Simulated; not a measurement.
The numbers below are computed, except where a source is named.
Q: The mean radii <r> (bohr) of the occupied orbitals of an atom or ion are listed with their occupations. Code: a radial shooting solver on a logarithmic mesh with Libxc functionals. Model: non-relativistic Kohn-Sham, LDA (Slater exchange, Perdew-Wang correlation), spin-unpolarised, spherical densities, point nucleus.

| orbital | occ. | <r> |
|---|---|---|
| 1s | 1 | 0.01615 |

Name the element and its charge.

A: Z = 93, neptunium, charge +92: Np92+ in 1s1. The 1s radius gives Z: for a bare nucleus <r> = 1.5/Z, 0.01613 bohr for Z = 93, and the self-interaction of the functional makes it slightly larger (0.01615 here). The occupations add up to 1, and the charge is Z minus that.

Time and hardware: the calculation behind this took 0.02 s on one thread (processor not recorded).
